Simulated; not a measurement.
Program: an electronic-structure code.

Input file:

```yaml
crystal:
  lattice:
    - [0.0, 5.43, 5.43]
    - [5.43, 0.0, 5.43]
    - [5.43, 5.43, 0.0]
  atoms:
    - { symbol: Si, position: [-0.00242973, -0.00316158, 0.00281668] }
    - { symbol: Si, position: [0.12102322, 0.12092825, 0.13720044] }
    - { symbol: Si, position: [-8.823e-05, 6.764e-05, 0.50006088] }
    - { symbol: Si, position: [0.12108095, 0.12091549, 0.62090431] }
    - { symbol: Si, position: [-0.00242281, 0.50292229, 0.00291996] }
    - { symbol: Si, position: [0.13033642, 0.62331227, 0.1232825] }
    - { symbol: Si, position: [-0.00242984, 0.50283395, 0.49680632] }
    - { symbol: Si, position: [0.12101567, 0.63720832, 0.6209225] }
    - { symbol: Si, position: [0.50311352, -0.00302609, 0.00320281] }
    - { symbol: Si, position: [0.62395547, 0.1295609, 0.12332798] }
    - { symbol: Si, position: [0.50307621, -0.00308378, 0.49688431] }
    - { symbol: Si, position: [0.63713373, 0.12095431, 0.620956] }
    - { symbol: Si, position: [0.50066044, 0.4998766, -0.00015555] }
    - { symbol: Si, position: [0.62394587, 0.62338836, 0.12336629] }
    - { symbol: Si, position: [0.50311895, 0.50321059, 0.49695135] }
    - { symbol: Si, position: [0.62395381, 0.62335599, 0.62952858] }
    - { symbol: Ti, position: [0.25028213, 0.24997226, 0.74995345] }
basis:
  ecutwfc: 420.0
kpoints:
  mp_grid: { grid: [2, 2, 2] }
hamiltonian:
  xc: pbesol
  pseudopotentials: { kind: paw, paw: { folder: soft_1 } }
scf:
  occupations: { method: gaussian, width: 0.05 }
  lower_state_search: "off"
  max_iter: 64
neb:
  images: 3
  f_tol: 0.05
  initial_path: idpp
  max_iterations: 8
  optimiser: lbfgs
  final_atoms:
    - { symbol: Si, position_ang: [0.00137455, 0.00220406, 0.00151705] }
    - { symbol: Si, position_ang: [0.12487607, 0.12562668, 0.12505399] }
    - { symbol: Si, position_ang: [0.00132401, 0.00216173, 0.49550612] }
    - { symbol: Si, position_ang: [0.1217343, 0.12276581, 0.62802629] }
    - { symbol: Si, position_ang: [0.00135709, 0.49610871, 0.00149847] }
    - { symbol: Si, position_ang: [0.12188756, 0.62867703, 0.12197132] }
    - { symbol: Si, position_ang: [-0.0121822, 0.50462938, 0.50397536] }
    - { symbol: Si, position_ang: [0.12176569, 0.62862288, 0.62795808] }
    - { symbol: Si, position_ang: [0.49532856, 0.00217319, 0.00147834] }
    - { symbol: Si, position_ang: [0.6278704, 0.12279574, 0.12184934] }
    - { symbol: Si, position_ang: [0.50375023, -0.01107896, 0.50389959] }
    - { symbol: Si, position_ang: [0.6278271, 0.12266269, 0.62799397] }
    - { symbol: Si, position_ang: [0.50387006, 0.50467148, -0.01212574] }
    - { symbol: Si, position_ang: [0.62781267, 0.62864253, 0.12187043] }
    - { symbol: Si, position_ang: [0.50378506, 0.50451933, 0.50389707] }
    - { symbol: Si, position_ang: [0.62467594, 0.62588133, 0.62471611] }
    - { symbol: Ti, position_ang: [0.37476637, 0.37574425, 0.37485172] }
  order_check: true
```

Command:

```bash
$ dft run input.yaml --threads 1 --pin off --max-ram 3072MiB --backend cpu --events-out ev --progress --plain --runs-dir out
```

Task: Does this input run?

Result: The input was rejected before any iteration.

```
Error: 17 input errors — fix all and re-run
  1. invalid value for `neb.final_atoms`: atom 0 takes position alone, and under basis.gaussian position_ang alone
  2. invalid value for `neb.final_atoms`: atom 1 takes position alone, and under basis.gaussian position_ang alone
  3. invalid value for `neb.final_atoms`: atom 2 takes position alone, and under basis.gaussian position_ang alone
  4. invalid value for `neb.final_atoms`: atom 3 takes position alone, and under basis.gaussian position_ang alone
  5. invalid value for `neb.final_atoms`: atom 4 takes position alone, and under basis.gaussian position_ang alone
  6. invalid value for `neb.final_atoms`: atom 5 takes position alone, and under basis.gaussian position_ang alone
  7. invalid value for `neb.final_atoms`: atom 6 takes position alone, and under basis.gaussian position_ang alone
[...]
 15. invalid value for `neb.final_atoms`: atom 14 takes position alone, and under basis.gaussian position_ang alone
 16. invalid value for `neb.final_atoms`: atom 15 takes position alone, and under basis.gaussian position_ang alone
 17. invalid value for `neb.final_atoms`: atom 16 takes position alone, and under basis.gaussian position_ang alone
```

Cost: the PBEsol path search behind this (17 atoms in its input) lasted 0.03 s of wall time on one thread of Arm Neoverse V1. The host was shared, and the program was a development build.
